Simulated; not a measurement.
Results of a calculation; reference values are marked as such.
Question: The lawrencium ion Lr12+ is in [Hg] 5f8 6p3. Level of theory: scalar-relativistic Kohn-Sham, PBEsol, spin-polarised, spherical densities, finite nucleus; Fermi nuclear charge, rms radius of each element as measured or else 0.836 A^(1/3) + 0.57 fm (a radial shooting solver on a logarithmic mesh with Libxc functionals). Open shells are filled with parallel spins first. One electron is removed from 5f, 5d, 6s, 6p in turn, with full relaxation. Which removal costs least, and what does each cost?

Answer: 6p 222.55 eV; 5f 227.39 eV; 6s 270.77 eV; 5d 384.87 eV. The 6p electron leaves first.

Time and hardware: 5 timed runs behind this needed 0.79 to 0.97 s of wall time each (median 0.93 s), on one thread (processor not recorded).
